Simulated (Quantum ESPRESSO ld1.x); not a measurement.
Species: the americium ion Am13+. Configuration: [Hg] 6p2 (the NIST ground configuration). Method: Dirac Kohn-Sham, PBEsol, spin-unpolarised, spherical densities, point nucleus; open shells fill j = l - 1/2 first; computed with ld1.x of Quantum ESPRESSO 7.5.

Unscreened Slater integrals over Kohn-Sham orbitals (eV). Large and small components are both included. Empty in this configuration: 6p3/2.

integral          value
F0(6p1/2,6p1/2)  19.188
F0(6p1/2,6s1/2)  19.701
G1(6p1/2,6s1/2)  13.692
F0(6p1/2,5d5/2)  22.354
G3(6p1/2,5d5/2)  3.2203
F0(6p1/2,5d3/2)  22.492
G1(6p1/2,5d3/2)  3.1591
F0(6p1/2,6p3/2)  18.288
G2(6p1/2,6p3/2)  9.4529
F0(6s1/2,6s1/2)  20.278
F0(6s1/2,5d5/2)  23.317
G2(6s1/2,5d5/2)  4.3063
F0(6s1/2,5d3/2)  23.471
G2(6s1/2,5d3/2)  3.9141
F0(6s1/2,6p3/2)  18.699
G1(6s1/2,6p3/2)  11.433
F0(5d5/2,5d5/2)  30.581
F2(5d5/2,5d5/2)  16.279
F4(5d5/2,5d5/2)  11.169
F0(5d5/2,5d3/2)  31.011
F2(5d5/2,5d3/2)  16.478
G2(5d5/2,5d3/2)  16.420
G4(5d5/2,5d3/2)  11.269
F0(5d5/2,6p3/2)  20.832
F2(5d5/2,6p3/2)  7.8700
G1(5d5/2,6p3/2)  2.2430
G3(5d5/2,6p3/2)  2.2818
F0(5d3/2,5d3/2)  31.468
F2(5d3/2,5d3/2)  16.727
F0(5d3/2,6p3/2)  20.948
F2(5d3/2,6p3/2)  7.7053
G1(5d3/2,6p3/2)  2.0965
G3(5d3/2,6p3/2)  2.1616
F0(6p3/2,6p3/2)  17.559
F2(6p3/2,6p3/2)  9.6583

Cost: the calculation behind this took 0.89 s of wall time on one thread (processor not recorded).
